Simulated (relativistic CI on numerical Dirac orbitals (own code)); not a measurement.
Db51+: computed level list

Calculated at this level of theory: Dirac-Coulomb-Breit CI, KLI orbitals optimised for each configuration, model QED, unscaled Slater integrals (own radial code, finite nucleus).

Configuration list (outside the closed core [Ar] 3d10 4d10): 4s2 4p6 4f8, 4s2 4p6 4f7 5s, 4s2 4p5 4f9, 4s 4p6 4f9, 4p6 4f9 5s. Levels of other configurations are missing.

The lowest level is 4s2 4p6 4f8 5G_6, with 30 % of that term; Hund's rules for 4s2 4p6 4f8 give 7F with J = 6, of which the calculation keeps J, while another term leads.

```tsv
No.	Configuration	Term	J	E (cm⁻¹)	%	Next component (%)	Landé g
1	4s2 4p6 4f8	5G	6	0	30	25 3H	1.213
2	4s2 4p6 4f8	3F	4	15145	27	20 5D	1.218
3	4s2 4p6 4f8	3P	2	66372	25	20 3D	1.255
4	4s2 4p6 4f8	3P	0	140939	45	27 5D	
5	4s2 4p6 4f8	7F	5	181695	35	29 5G	1.305
6	4s2 4p6 4f8	7F	6	187740	33	20 3K	1.156
7	4s2 4p6 4f8	7F	3	198439	25	23 5D	1.271
8	4s2 4p6 4f8	5D	4	221873	29	24 3H	1.118
9	4s2 4p6 4f8	3M	10	226856	41	29 5L	1.086
10	4s2 4p6 4f8	5D	1	229569	38	26 7F	1.253
11	4s2 4p6 4f8	3I	7	234147	28	23 3K	1.104
12	4s2 4p6 4f8	3K	8	252056	35	19 5I	1.093
13	4s2 4p6 4f8	3G	5	256827	23	16 3H	1.104
14	4s2 4p6 4f8	3L	9	261642	31	24 5K	1.095
15	4s2 4p6 4f8	3H	6	270879	31	21 3I	1.070
16	4s2 4p6 4f8	3F	3	271962	20	19 3G	1.003
17	4s2 4p6 4f8	3H	5	272544	25	22 3G	1.117
18	4s2 4p6 4f8	3F	2	285882	39	23 5G	0.829
19	4s2 4p6 4f8	3I	7	286054	30	21 3K	1.074
20	4s2 4p6 4f8	3P	2	308800	25	21 5P	1.459
21	4s2 4p6 4f8	5D	3	315423	27	18 3F	1.308
22	4s2 4p6 4f8	3F	4	316551	23	15 5G	1.161
23	4s2 4p6 4f8	3H	6	320775	25	22 5H	1.118
24	4s2 4p6 4f8	3H	4	323995	30	22 1G	0.972
25	4s2 4p6 4f8	3K	8	326425	35	20 3L	1.084
26	4s2 4p6 4f8	3F	2	331280	28	12 3D	1.072
27	4s2 4p6 4f8	3H	5	344866	23	20 3I	1.037
28	4s2 4p6 4f8	3P	0	350264	46	31 5D	
29	4s2 4p6 4f8	3D	1	360530	29	29 3P	0.873
30	4s2 4p6 4f8	3I	7	362261	33	20 3K	1.094
31	4s2 4p6 4f8	3F	3	381565	34	19 1F	1.042
32	4s2 4p6 4f8	7F	4	386236	44	15 5D	1.363
33	4s2 4p6 4f8	3I	6	397606	23	15 3K	1.047
34	4s2 4p6 4f8	3D	1	401359	60	15 5D	0.788
35	4s2 4p6 4f8	7F	2	406096	41	26 3P	1.329
36	4s2 4p6 4f8	7F	6	407400	23	23 3H	1.105
37	4s2 4p6 4f8	7F	5	413377	37	21 3G	1.220
38	4s2 4p6 4f8	3G	4	416380	28	25 3H	1.019
39	4s2 4p6 4f8	7F	0	421239	43	26 1S	
40	4s2 4p6 4f8	5H	7	432509	42	31 5L	1.101
41	4s2 4p6 4f8	3F	2	435613	32	24 3D	1.000
42	4s2 4p6 4f8	5L	10	436161	43	29 3O	1.052
43	4s2 4p6 4f8	3G	4	437654	29	19 3H	1.014
44	4s2 4p6 4f8	5L	9	440656	53	26 3M	1.082
45	4s2 4p6 4f8	3G	3	443536	27	13 3F	1.022
46	4s2 4p6 4f8	5L	8	444794	42	26 3K	1.096
47	4s2 4p6 4f8	3F	3	450384	28	14 5D	1.074
48	4s2 4p6 4f8	3H	5	452919	26	18 1H	1.034
49	4s2 4p6 4f8	5I	4	457100	24	14 3F	1.003
50	4s2 4p6 4f8	5H	6	458638	40	17 5I	1.111
51	4s2 4p6 4f8	3O	12	462060	64	36 1Q	1.045
52	4s2 4p6 4f8	3N	11	464450	54	46 3O	1.044
53	4s2 4p6 4f8	5F	5	469728	18	16 5I	1.041
54	4s2 4p6 4f8	5I	8	474608	28	25 1L	1.058
55	4s2 4p6 4f8	5K	9	475676	43	26 3N	1.065
56	4s2 4p6 4f8	3F	4	478949	22	18 5G	1.144
57	4s2 4p6 4f8	5G	6	482276	22	18 3K	1.058
58	4s2 4p6 4f8	5I	7	482898	38	23 3K	1.084
59	4s2 4p6 4f8	5H	3	485553	32	19 3F	0.831
60	4s2 4p6 4f8	5G	2	487461	37	19 3P	0.913
61	4s2 4p6 4f8	3M	10	492416	71	20 3N	1.066
62	4s2 4p6 4f8	5I	5	494751	25	20 3G	1.019
63	4s2 4p6 4f8	5P	1	495076	32	32 5D	1.582
64	4s2 4p6 4f8	5G	4	503499	24	20 5H	1.078
65	4s2 4p6 4f8	5F	1	506657	26	23 3P	1.057
66	4s2 4p6 4f8	5P	3	507070	24	22 5G	1.219
67	4s2 4p6 4f8	5H	7	507070	34	21 3I	1.118
68	4s2 4p6 4f8	3K	8	508456	45	33 3L	1.041
69	4s2 4p6 4f8	3I	6	513804	21	17 3H	1.049
70	4s2 4p6 4f8	5F	2	515680	26	23 5D	1.266
```

Energies count from the lowest computed level.

The mean weight of the leading LS term, summed over parents, in these 70 levels is 33 %, and that of the leading jj configuration (from the same eigenvectors) 89 %, so jj coupling describes them better and the LS labels are nominal.

At this charge energies of transitions that change n are usually good to better than 1 %, and those within a shell (Δn = 0) to a few per cent.

LS names give the leading component of a level, which can be under half, so a name can repeat, a term be missing and a line seem to break the LS rules.

Run time: the run behind this needed 1.2 s (wall time) on one thread (processor not recorded).
